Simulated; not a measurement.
Coupled-cluster diagnostics for ReS₂⁺.

Geometry of the singlet (PBE0-D4/def2-TZVP):

```xyz
3

Re   -1.618   -1.018   -0.233
S     0.036    0.024    0.005
S     1.582    0.994    0.227
```

In the def2 sets Re takes a core potential; there is no spin–orbit coupling. Correlated methods freeze 10 core orbitals; core or outer-core shells of Re are correlated, in sets that lack core-valence functions. No other spin state of charge 1 was run. The geometry of the singlet was relaxed on an unsound state (restricted singlet whose occupied levels cross empty ones at other levels, untested at these). Another isomer (triplet) lies 3.82 eV lower at PBE0-D4/def2-TZVP; other spin states weren't run for this one.

Problem. Estimate the CCSD(T) correlation energy, the shares of MP2 and (T), T1 and the reference's ⟨S²⟩ for: charge 1, singlet, own geometry in def2-TZVPP; and the rough time on 4 threads of Arm Neoverse V2 on a shared host.

Solution. 
| state | basis | correlation (eV) | MP2 share (%) | (T) share (%) | T1 | ⟨S²⟩ (pure) | wall time | remarks |
| --- | --- | --- | --- | --- | --- | --- | --- | --- |
| charge 1, singlet, own geometry | def2-TZVPP | -23.579 | 97.0 | 6.8 | 0.034 | 0.00 (0.00) | 14 s | restricted SCF unstable |
Customary marks for T1 are 0.02 (closed shells), 0.045 (open shells) and about 0.05 (3d metals). T1 exceeds 0.02 in 1 of 1 rows and 0.045 in 0; the higher it lies, the less the single-reference result can be trusted.
